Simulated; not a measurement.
Two isomers of C2H8BFSi: A = `CC([SiH3])BF`, B = `BC(F)C[SiH3]`.

Program: an electronic-structure code. Geometries: PBE0-D4/def2-TZVP. ΔE: electronic, gas phase. CCSD(T)/CBS adds triple-zeta CCSD(T) − MP2 to the extrapolated MP2 energy (def2 sets, frozen cores). DFT in def2-TZVPP. B3LYP here is the variant with VWN-RPA as its local correlation; programs differ in this. Each species was taken in one conformer, which may not be the lowest.

A:

Z-matrix (Å, degrees):
```
C
C 1 1.533
H 1 1.093 2 111.3
H 1 1.093 2 111.0 3 119.4
H 1 1.093 2 112.1 3 -120.3
Si 2 1.895 1 109.3 3 173.6
B 2 1.545 1 114.9 3 -66.0
H 2 1.098 1 111.7 3 59.6
H 6 1.487 2 108.4 1 -55.9
H 6 1.486 2 111.3 1 -176.4
H 6 1.488 2 110.2 1 62.6
F 7 1.329 2 120.2 1 154.9
H 7 1.202 2 123.3 1 -27.4
```

B:

```xyz
13

B    -1.365   -1.253    0.995
C    -0.264   -1.063   -0.067
F    -0.720   -0.949   -1.382
C     0.214    0.315    0.436
Si    1.020    1.322   -0.948
H    -2.484   -0.919    0.747
H    -1.050   -1.598    2.094
H     0.576   -1.759   -0.077
H    -0.613    0.923    0.836
H     0.937    0.184    1.244
H     2.044    0.492   -1.631
H     1.687    2.496   -0.322
H     0.019    1.809   -1.925
```

Problem. Which is lower in electronic energy at CCSD(T)/CBS, and by how much? (Estimate.)

Solution. The calculation gave: A, by 59.0 kcal/mol.

Problem. Give E(B) − E(A) in kcal/mol with LDA (SPW92), ωB97M-V, CCSD/def2-TZVPP, CCSD(T)/def2-SVP, r2SCAN-D4, B3LYP-D4, B2PLYP. (Estimate.)

Solution. Computed: LDA (SPW92) 57.4, ωB97M-V 58.0, CCSD/def2-TZVPP 59.1, CCSD(T)/def2-SVP 60.6, r2SCAN-D4 58.2, B3LYP-D4 57.8, B2PLYP 58.8. None reverses the order clearly.

Problem. Does the order hold for the free energy at 298.15 K (harmonic terms from PBE0-D4)? (Best estimate.)

Solution. The calculation gave: Yes: G(B) − G(A) = +57.6 kcal/mol, for one conformer each. Modes under 60 cm⁻¹, often nearly free rotors, make the harmonic entropy too high.

Largest T1 diagnostic: 0.012.

From r2SCAN to r2SCAN0 (25 % exact exchange), in def2-TZVPP and without D4, E(B) − E(A) moves by +0.9 kcal/mol. At CCSD(T), def2-SVP lies +1.6 kcal/mol from the extrapolated value and def2-TZVPP +0.1 kcal/mol.

Wall-clock times of runs on species here (13 atoms): PBE0-D4/def2-TZVPP single point (2 runs), 3.2 to 6.5 s each; B3LYP-D4/def2-TZVPP single point (2 runs), 4.5 to 10 s each; CCSD(T)/def2-SVP single point (2 runs), 3.8 to 11 s each; wB97M-V/def2-TZVPP single point (2 runs), 8.5 to 21 s each; PBE0-D4/def2-TZVP relaxation (2 runs), 30 to 96 s each; PBE0-D4/def2-TZVP vibrational analysis (2 runs), 2.5 to 5.4 min each. They ran on 4 threads of Intel Xeon 6975P-C (where recorded). Some hosts were shared, and the program was a development build.
